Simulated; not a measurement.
C$_{3}$H$_{5}$ClOSi, SMILES `OC1=C([SiH2]Cl)C1`. Charge 0, multiplicity 1.

```json
{"atom": "O1", "x (Å)": "-1.4735", "y (Å)": "1.9478", "z (Å)": "-0.2392"}
{"atom": "C2", "x (Å)": "-0.8354", "y (Å)": "0.8700", "z (Å)": "0.1774"}
{"atom": "C3", "x (Å)": "0.1258", "y (Å)": "0.0277", "z (Å)": "-0.0411"}
{"atom": "Si4", "x (Å)": "1.4996", "y (Å)": "-0.6851", "z (Å)": "-0.9800"}
{"atom": "Cl5", "x (Å)": "0.9902", "y (Å)": "-2.5722", "z (Å)": "-1.6383"}
{"atom": "C6", "x (Å)": "-0.7723", "y (Å)": "-0.1540", "z (Å)": "1.2139"}
{"atom": "H7", "x (Å)": "-2.1796", "y (Å)": "2.1541", "z (Å)": "0.3824"}
{"atom": "H8", "x (Å)": "2.6989", "y (Å)": "-0.8499", "z (Å)": "-0.1266"}
{"atom": "H9", "x (Å)": "1.8075", "y (Å)": "0.1453", "z (Å)": "-2.1663"}
{"atom": "H10", "x (Å)": "-1.5001", "y (Å)": "-0.9672", "z (Å)": "1.2213"}
{"atom": "H11", "x (Å)": "-0.3612", "y (Å)": "0.0836", "z (Å)": "2.1966"}
```

Task: List the harmonic frequencies (cm⁻¹, unscaled) at PBE0-D4/def2-TZVP. (Estimate.)

Result: the program gave: 39, 77, 137, 259, 403, 423, 496, 525, 577, 608, 697, 786, 863, 943, 1003, 1037, 1087, 1101, 1261, 1378, 1507, 1938, 2244, 2252, 3052, 3120, 3839.

Task: Is this a minimum?

Result: Yes, all 27 modes are real.

Task: Give the ideal-gas thermochemistry at 298.15 K and 1 bar (rigid rotor, harmonic oscillator; point group C1, symmetry number 1).

Result: Zero-point energy 189.3 kJ/mol; H(298) − E = 211.3 kJ/mol; entropy 367.2 J/(mol·K), of which translation 168.6, rotation 119.1, vibration 79.5; G(298) − E = 101.8 kJ/mol. Modes under 100 cm⁻¹ are hindered rotations or soft bends, so the harmonic entropy is rough.

Task: Rotational constants (cm⁻¹)?

Result: 0.178, 0.03431, 0.03294.

Wall times of runs on this molecule (11 atoms): PBE0-D4/def2-TZVP relaxation, 32 s; PBE0-D4/def2-TZVP vibrational analysis, 1.9 min. They ran on 4 threads of Intel Xeon 6975P-C. The hosts were shared with other jobs. The program was a development build.
